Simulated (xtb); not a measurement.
Input for xtb:
```
$ xtb mol.xyz --gfn 1 --chrg -1 --gbsa toluene --json

# file mol.xyz
15

C      2.46842346     0.30477657     0.59119244
C      1.60192143     0.33709671    -0.66871802
O      0.34021329     0.81336480    -0.42774031
Si    -0.75926394    -0.26152185     0.29288622
C     -2.40721014     0.60949017    -0.10839282
O     -0.60552491    -1.73516665    -0.12118654
H      2.01365806    -0.38414541     1.29593960
H      3.48071133    -0.02387669     0.35682533
H      2.50533093     1.29449392     1.04310792
H      1.55114720    -0.68440977    -1.07387705
H      2.08005575     0.98685192    -1.42442120
H     -0.57932770     0.03223762     1.75778108
H     -3.19146877     0.13585944     0.47872011
H     -2.67694303     0.50066257    -1.15560617
H     -2.40978391     1.66986662     0.12804844
```

**Question.** What does this run give for the HOMO-LUMO gap, total energy, partial charges in atom order?

**Answer.** 
```json
{
  "HOMO-LUMO gap": "7.05 eV",
  "total_energy": "-22.9222 Eh",
  "partial_charges_in_atom_order": "C1 -0.11, C2 0.22, O3 -0.49, Si4 0.32, C5 -0.19, O6 -0.66, H7 0.03, H8 0.01, H9 0.02, H10 0.01, H11 -0.02, H12 -0.14, H13 0.00, H14 0.00, H15 0.00"
}
```
